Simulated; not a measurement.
Ionisation ladder of promethium, from Pm I to Pm XXII. Each ion is in the ground configuration listed by NIST, and IE = E(next ion) - E(this ion). All-electron calculation, Dirac Kohn-Sham, PBE, spin-unpolarised, spherical densities, point nucleus; open shells are shared between the two j in proportion to 2j + 1. Program: a radial shooting solver on a logarithmic mesh with Libxc functionals.

[
 {"species": "Pm I", "configuration": "[Xe] 4f5 6s2", "IE, Delta-SCF (eV)": "5.875", "-e(HOMO) (eV)": "1.947", "HOMO": "4f7/2", "IE, NIST (eV)": "5.582", "kind": "exp.", "error (eV)": "+0.293"},
 {"species": "Pm II", "configuration": "[Xe] 4f5 6s1", "IE, Delta-SCF (eV)": "10.939", "-e(HOMO) (eV)": "7.940", "HOMO": "4f7/2", "IE, NIST (eV)": "10.94", "kind": "semi-emp.", "error (eV)": "+0.001"},
 {"species": "Pm III", "configuration": "[Xe] 4f5", "IE, Delta-SCF (eV)": "23.134", "-e(HOMO) (eV)": "14.971", "HOMO": "4f7/2", "IE, NIST (eV)": "22.4", "kind": "semi-emp.", "error (eV)": "+0.694"},
 {"species": "Pm IV", "configuration": "[Xe] 4f4", "IE, Delta-SCF (eV)": "41.019", "-e(HOMO) (eV)": "31.396", "HOMO": "4f7/2", "IE, NIST (eV)": "41.2", "kind": "semi-emp.", "error (eV)": "-0.151"},
 {"species": "Pm V", "configuration": "[Xe] 4f3", "IE, Delta-SCF (eV)": "70.771", "-e(HOMO) (eV)": "50.569", "HOMO": "4f7/2", "IE, NIST (eV)": "-", "kind": "", "error (eV)": "-"},
 {"species": "Pm VI", "configuration": "[Kr] 4d10 4f3 5s2 5p5", "IE, Delta-SCF (eV)": "84.944", "-e(HOMO) (eV)": "66.263", "HOMO": "4f7/2", "IE, NIST (eV)": "85", "kind": "theory", "error (eV)": "-0.056"},
 {"species": "Pm VII", "configuration": "[Kr] 4d10 4f3 5s2 5p4", "IE, Delta-SCF (eV)": "99.577", "-e(HOMO) (eV)": "82.668", "HOMO": "4f7/2", "IE, NIST (eV)": "101", "kind": "theory", "error (eV)": "-1.423"},
 {"species": "Pm VIII", "configuration": "[Kr] 4d10 4f3 5s2 5p3", "IE, Delta-SCF (eV)": "114.62", "-e(HOMO) (eV)": "99.736", "HOMO": "4f7/2", "IE, NIST (eV)": "116", "kind": "theory", "error (eV)": "-1.4"},
 {"species": "Pm IX", "configuration": "[Kr] 4d10 4f3 5s2 5p2", "IE, Delta-SCF (eV)": "130.04", "-e(HOMO) (eV)": "117.43", "HOMO": "4f7/2", "IE, NIST (eV)": "138", "kind": "theory", "error (eV)": "-8.0"},
 {"species": "Pm X", "configuration": "[Kr] 4d10 4f3 5s2 5p1", "IE, Delta-SCF (eV)": "145.79", "-e(HOMO) (eV)": "135.71", "HOMO": "4f7/2", "IE, NIST (eV)": "155", "kind": "theory", "error (eV)": "-9.2"},
 {"species": "Pm XI", "configuration": "[Kr] 4d10 4f3 5s2", "IE, Delta-SCF (eV)": "168.21", "-e(HOMO) (eV)": "154.55", "HOMO": "4f7/2", "IE, NIST (eV)": "174", "kind": "theory", "error (eV)": "-5.8"},
 {"species": "Pm XII", "configuration": "[Kr] 4d10 4f2 5s2", "IE, Delta-SCF (eV)": "196.00", "-e(HOMO) (eV)": "181.54", "HOMO": "4f7/2", "IE, NIST (eV)": "202", "kind": "theory", "error (eV)": "-6.0"},
 {"species": "Pm XIII", "configuration": "[Kr] 4d10 4f1 5s2", "IE, Delta-SCF (eV)": "225.29", "-e(HOMO) (eV)": "210.07", "HOMO": "4f7/2", "IE, NIST (eV)": "229", "kind": "theory", "error (eV)": "-3.7"},
 {"species": "Pm XIV", "configuration": "[Kr] 4d10 5s2", "IE, Delta-SCF (eV)": "252.63", "-e(HOMO) (eV)": "243.11", "HOMO": "5s1/2", "IE, NIST (eV)": "248", "kind": "theory", "error (eV)": "+4.6"},
 {"species": "Pm XV", "configuration": "[Kr] 4d10 5s1", "IE, Delta-SCF (eV)": "271.91", "-e(HOMO) (eV)": "262.21", "HOMO": "5s1/2", "IE, NIST (eV)": "269", "kind": "theory", "error (eV)": "+2.9"},
 {"species": "Pm XVI", "configuration": "[Kr] 4d10", "IE, Delta-SCF (eV)": "433.13", "-e(HOMO) (eV)": "414.19", "HOMO": "4d5/2", "IE, NIST (eV)": "430", "kind": "theory", "error (eV)": "+3.1"},
 {"species": "Pm XVII", "configuration": "[Kr] 4d9", "IE, Delta-SCF (eV)": "467.43", "-e(HOMO) (eV)": "448.08", "HOMO": "4d5/2", "IE, NIST (eV)": "462", "kind": "theory", "error (eV)": "+5.4"},
 {"species": "Pm XVIII", "configuration": "[Kr] 4d8", "IE, Delta-SCF (eV)": "502.41", "-e(HOMO) (eV)": "482.66", "HOMO": "4d5/2", "IE, NIST (eV)": "497", "kind": "theory", "error (eV)": "+5.4"},
 {"species": "Pm XIX", "configuration": "[Kr] 4d7", "IE, Delta-SCF (eV)": "538.06", "-e(HOMO) (eV)": "517.92", "HOMO": "4d5/2", "IE, NIST (eV)": "534", "kind": "theory", "error (eV)": "+4.1"},
 {"species": "Pm XX", "configuration": "[Kr] 4d6", "IE, Delta-SCF (eV)": "574.37", "-e(HOMO) (eV)": "553.83", "HOMO": "4d5/2", "IE, NIST (eV)": "569", "kind": "theory", "error (eV)": "+5.4"},
 {"species": "Pm XXI", "configuration": "[Kr] 4d5", "IE, Delta-SCF (eV)": "611.31", "-e(HOMO) (eV)": "590.39", "HOMO": "4d5/2", "IE, NIST (eV)": "609", "kind": "theory", "error (eV)": "+2.3"},
 {"species": "Pm XXII", "configuration": "[Kr] 4d4", "IE, Delta-SCF (eV)": "648.88", "-e(HOMO) (eV)": "627.58", "HOMO": "4d5/2", "IE, NIST (eV)": "651", "kind": "theory", "error (eV)": "-2.1"}
]

Reference values: NIST Atomic Spectra Database (exp. = measured, semi-emp. = semi-empirical, theory = theoretical value adopted there). Errors are taken from the NIST values before rounding. The ionisation energy per charge of the ion left behind rises most, in proportion, at Pm XVI ([Kr] 4d10), from 18.128 to 27.071 eV. Against the entries that are not theoretical the mean signed error is +2.0 % and the largest +5.2 %. Spin polarisation and multiplet splitting are left out, so open shells lie too high by an amount that depends on their filling. Sharing an open shell by 2j + 1 raises it above the true ground level by a part of the spin-orbit splitting, which enters the differences from NIST.

Beside tabulated values, note that spin-unpolarised runs miss the spin-polarisation part of the exchange energy of open shells. No tabulated value is given for the 4+ ions of Nd, Pm and Eu to Yb, where it belongs to another shell than the one emptied here.

Run times: 23 timed runs behind this needed 0.12 to 0.2 s of wall time each (median 0.15 s), on one thread (processor not recorded).
